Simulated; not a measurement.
Species: the francium ion Fr12+. Configuration: [Kr] 4d10 4f14 5s2 5p5 5d8 (not the ground configuration). All-electron calculation, scalar-relativistic Kohn-Sham, PBE, spin-polarised, spherical densities, finite nucleus; open shells are filled with parallel spins first (spin-orbit coupling, left out, can overturn this in heavy ions); Fermi nuclear charge, rms radius 5.6951 fm. Program: a radial shooting solver on a logarithmic mesh with Libxc functionals.

Normalised radial functions P(r) = r R(r), r in bohr:

```
   r/bohr * 4f down, o 5s up, + 5s down (the largest magnitude, 1.64, reaches the edge; | marks zero, & curves that meet)
 0.001142                             * &
 0.001717                             *  &
 0.002582                             *   &
 0.003883                             *   &
 0.005839                             *   &
 0.008781                             *   &
  0.01321                             * &
  0.01986                           +o*
  0.02986                        &    *
  0.04455                       &     |*
    0.067                            &| *
   0.1007                             |      *&
   0.1515                             |     &        *
   0.2278                   &         |                       *
   0.3426                    &        |                          *
   0.5152                             |             o+   *
   0.7748                             |       *             &
    1.165                             | *      &
    1.752                             *&
    2.635                             &
```

4f down: eigenvalue -442.05 eV, 0 radial nodes, <r> = 0.394 bohr, 90 % of the charge inside 0.615 bohr. 5s up: eigenvalue -413.86 eV, 4 radial nodes at r = 0.0170, 0.0692, 0.179, 0.409 bohr, <r> = 0.737 bohr, 90 % of the charge inside 1.04 bohr. 5s down: eigenvalue -410.77 eV, 4 radial nodes at r = 0.0170, 0.0692, 0.179, 0.409 bohr, <r> = 0.736 bohr, 90 % of the charge inside 1.04 bohr.

Run time: the calculation behind this took 0.37 s on one thread (processor not recorded).
